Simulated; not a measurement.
Reaction (ligand exchange at the Si–N bond): `N[Si](N)(O)F` + `C=N` → `C=N[Si](N)(O)F` + NH₃

Program: an electronic-structure code. Geometries: PBE0-D4/def2-TZVP. ΔE: electronic, gas phase. CCSD(T)/CBS adds triple-zeta CCSD(T) − MP2 to the extrapolated MP2 energy (def2 sets, frozen cores). This one scheme is used for every species. DFT in def2-TZVPP. B3LYP here is the variant with VWN-RPA as its local correlation; programs differ in this. Each species was taken in one conformer, which may not be the lowest.

**Question.** Is it downhill or uphill in electronic energy at CCSD(T)/CBS, and by how much? (An estimate is asked.)

**Answer.** Computed: Uphill: ΔE = +0.24 eV.

**Question.** What do these levels give: PBE-D4, PBE0-D4, B3LYP-D4, PBE, r2SCAN, PBE0, B3LYP, MP2/def2-TZVPP, SCS-MP2/def2-TZVPP, CCSD/def2-TZVPP, MP2/def2-QZVPP, CCSD/CBS(def2)? (Estimate.)

**Answer.** The calculation gave: PBE-D4 0.20, PBE0-D4 0.22, B3LYP-D4 0.21, PBE 0.22, r2SCAN 0.22, PBE0 0.24, B3LYP 0.24, MP2/def2-TZVPP 0.22, SCS-MP2/def2-TZVPP 0.23, CCSD/def2-TZVPP 0.26, MP2/def2-QZVPP 0.22, CCSD/CBS(def2) 0.25 eV.

Largest T1 diagnostic among the species: 0.012.

Wall times of runs on species here (4 to 11 atoms): PBE-D4/def2-TZVPP single point (4 runs), 1.1 to 2.5 s each; CCSD(T)/def2-TZVPP single point (4 runs), 1.6 s to 4.3 min each. They ran on 2 to 4 threads of various AMD EPYC and Arm Neoverse processors (where recorded). Some hosts were shared with other jobs. The program was a development build.
